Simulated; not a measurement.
Values are calculated unless marked as measured or tabulated.
Species: Al I. Configuration: [Ne] 3s1 3p1 4p1 (not the ground configuration).

Level of theory: scalar-relativistic Kohn-Sham, PBE, spin-polarised, spherical densities, point nucleus; open shells are filled with parallel spins first (a radial shooting solver on a logarithmic mesh with Libxc functionals).

Energy parts (eV):
| part | energy |
|---|---|
| total | -6595.603 |
| kinetic | 6608.293 |
| electron-nucleus | -15705.109 |
| Hartree | 2999.586 |
| exchange-correlation | -498.373 |

Orbitals (lengths in bohr, moments of r in powers of bohr):
orbital  occ.  eigenvalue (eV)     <r>
1s up       1        -1517.624  0.1202
1s down     1        -1517.437  0.1202
2s up       1        -114.5670  0.6258
2s down     1        -114.2623  0.6252
2p up       3         -76.0548  0.6031
2p down     3         -75.7179  0.6017
3s up       1         -13.0953   2.339
3p up       1          -7.1665   2.820
4p up       1          -1.2723   9.047

The highest occupied level is 4p up at -1.272 eV. Spin moment in Bohr magnetons: 3. Summed over all electrons, <r^2> = 110.6 bohr^2, which gives a Langevin (diamagnetic) susceptibility term of -87.6 x 10^-6 cm^3/mol. The density falls to 0.001 e/bohr^3 at r = 4.09 bohr.

Run time: the calculation behind this took 0.17 s (wall time) on one thread (processor not recorded).
